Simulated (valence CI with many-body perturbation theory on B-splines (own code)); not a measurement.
Results of a calculation; reference values are marked as such.
# At LXXX in three bases

Method: valence CI with perturbative core correlation (CI+MBPT): four valence electrons over a frozen Dirac-Fock core [He], radial functions for each j: 9 s, 9 p, 8 d, 6 f, 3 g, 1 h, with the one-electron correlation potential Σ1, the two-electron term Σ2, the three-electron term Σ3, Breit, model QED; selected CI, second order for the rest, scaled by the run's own slope (own B-spline code, finite nucleus).

No measured spectrum was set against this ion. As an estimate, large intervals hold to a few tenths of a per cent, small ones and those within an open d or f shell to about a per cent.

The reference run has the lowest level (2s^2 2p1/2^2) J=0 and an ionisation energy of 25580.1 eV. Its largest variational space holds 19999 state functions.

Levels are named by their leading jj configuration (3d3/2^4 stands for four electrons in 3d with j = 3/2), which in mixed levels can hold well under half, so a name can repeat and another be missing. Letters in brackets count levels of one name in rising energy.

Changed runs:
A. basis 6 s, 6 p, 5 d, 3 f, 1 g
B. basis 5 s, 5 p, 4 d, 2 f

Excitation energies of the reference run in eV, and shifts in cm⁻¹:

| Level | Reference | A | B |
| --- | --- | --- | --- |
| (2s^2 2p1/2 2p3/2) J=1 | 2713.1 | +260 | -7.3 |
| (2s^2 2p1/2 2p3/2) J=2 | 2730.8 | +461 | +442 |
| (2s 2p1/2^2 2p3/2) J=2 | 3096.6 | +156 | -364 |
| (2s 2p1/2^2 2p3/2) J=1 | 3203.1 | +204 | -0.5 |
| (2s^2 2p3/2^2) J=2 | 5480.6 | +516 | +216 |
| (2s^2 2p3/2^2) J=0 | 5558.0 | +391 | +292 |
| (2s 2p1/2 2p3/2^2) J=2 [a] | 5777.0 | +211 | -656 |
| (2s 2p1/2 2p3/2^2) J=3 | 5823.5 | +655 | +188 |
| (2s 2p1/2 2p3/2^2) J=0 | 5906.2 | +119 | -348 |
| (2s 2p1/2 2p3/2^2) J=1 [a] | 5933.4 | +466 | +48 |
| (2s 2p1/2 2p3/2^2) J=2 [b] | 5940.4 | +612 | +449 |
| (2s 2p1/2 2p3/2^2) J=1 [b] | 5946.4 | +425 | +102 |
| Ionisation energy (eV) | 25580.1 | +0.053 | -0.042 |

Run times: 3 timed runs behind this took 5.8 to 19 s of wall time each, on one thread of Arm Neoverse V1. The hosts were shared, so the times are rough.
